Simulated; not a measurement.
Values are calculated unless marked as measured or tabulated.
Ionisation ladder of fermium, from Fm2+ to Fm23+. Each ion is in the ground configuration listed by NIST, and IE = E(next ion) - E(this ion). Level of theory: scalar-relativistic Kohn-Sham, SCAN, spin-polarised, spherical densities, finite nucleus; open shells are filled with parallel spins first (spin-orbit coupling, left out, can overturn this in heavy ions); meta-GGA in the generalised Kohn-Sham scheme; Fermi nuclear charge, rms radius 5.89 fm (estimated from 0.836 A^(1/3) + 0.57 fm) (a radial shooting solver on a logarithmic mesh with Libxc functionals).

| species | configuration | E (hartree) | IE, Delta-SCF (eV) | -e(HOMO) (eV) | HOMO | <r> HOMO (bohr) | IE, NIST (eV) | kind | error (eV) |
|---|---|---|---|---|---|---|---|---|---|
| Fm2+ | [Rn] 5f12 | -34697.1759 | 26.426 | 19.127 | 5f down | 1.11 | 23.2 | semi-emp. | +3.226 |
| Fm3+ | [Rn] 5f11 | -34696.2048 | 41.907 | 33.890 | 5f down | 1.07 | 39.3 | semi-emp. | +2.607 |
| Fm4+ | [Rn] 5f10 | -34694.6647 | 58.630 | 50.025 | 5f down | 1.03 | 55 | theory | +3.630 |
| Fm5+ | [Rn] 5f9 | -34692.5101 | 76.455 | 67.317 | 5f down | 0.998 | 74 | theory | +2.455 |
| Fm6+ | [Rn] 5f8 | -34689.7004 | 95.264 | 85.658 | 5f down | 0.971 | 93 | theory | +2.264 |
| Fm7+ | [Rn] 5f7 | -34686.1995 | 121.47 | 111.12 | 5f up | 0.935 | 120 | theory | +1.5 |
| Fm8+ | [Rn] 5f6 | -34681.7354 | 142.61 | 131.88 | 5f up | 0.915 | 136 | theory | +6.6 |
| Fm9+ | [Rn] 5f5 | -34676.4945 | 164.53 | 151.37 | 6p down | 1.34 | 162 | theory | +2.5 |
| Fm10+ | [Rn] 5f4 | -34670.4482 | 157.98 | 170.27 | 6p down | 1.31 | 185 | theory | -27.0 |
| Fm11+ | [Hg] 5f7 6p2 | -34664.6427 | 195.71 | 183.61 | 6p up | 1.31 | 209 | theory | -13.3 |
| Fm12+ | [Hg] 5f6 6p2 | -34657.4505 | 219.09 | 202.82 | 6p up | 1.29 | 237 | theory | -17.9 |
| Fm13+ | [Hg] 5f5 6p2 | -34649.3992 | 231.26 | 222.53 | 6p up | 1.26 | 257 | theory | -25.7 |
| Fm14+ | [Hg] 5f5 6p1 | -34640.9006 | 248.42 | 240.30 | 6p up | 1.24 | 276 | theory | -27.6 |
| Fm15+ | [Hg] 5f5 | -34631.7713 | 284.13 | 271.58 | 5f up | 0.848 | 300 | theory | -15.9 |
| Fm16+ | [Hg] 5f4 | -34621.3299 | 309.69 | 296.85 | 5f up | 0.834 | 326 | theory | -16.3 |
| Fm17+ | [Hg] 5f3 | -34609.9491 | 335.80 | 322.70 | 5f up | 0.821 | 351 | theory | -15.2 |
| Fm18+ | [Hg] 5f2 | -34597.6085 | 362.44 | 349.10 | 5f up | 0.808 | 377 | theory | -14.6 |
| Fm19+ | [Hg] 5f1 | -34584.2890 | 389.55 | 376.00 | 5f up | 0.795 | 402 | theory | -12.5 |
| Fm20+ | [Hg] | -34569.9733 | 433.91 | 424.72 | 6s | 1.02 | 430 | theory | +3.9 |
| Fm21+ | [Xe] 4f14 5d10 6s1 | -34554.0273 | 457.11 | 447.79 | 6s up | 1.01 | 453 | theory | +4.1 |
| Fm22+ | [Xe] 4f14 5d10 | -34537.2290 | 625.66 | 610.37 | 5d | 0.683 | 616 | theory | +9.7 |
| Fm23+ | [Xe] 4f14 5d9 | -34514.2364 | 657.40 | 642.00 | 5d down | 0.677 | 647 | theory | +10.4 |

Reference values: NIST Atomic Spectra Database (exp. = measured, semi-emp. = semi-empirical, theory = theoretical value adopted there). The ionisation energy per charge of the ion left behind rises most, in proportion, at Fm22+ ([Xe] 4f14 5d10), from 20.778 to 27.203 eV. Open shells are spherical and high-spin; term and fine-structure splittings are not resolved. Spin-orbit splitting is averaged out at the scalar-relativistic level. Where the value falls from one ion to the next, the NIST configurations are not the lowest of this model.

Time and hardware: 23 timed runs behind this took 0.27 to 0.39 s of wall time each (median 0.32 s), on one thread (processor not recorded).
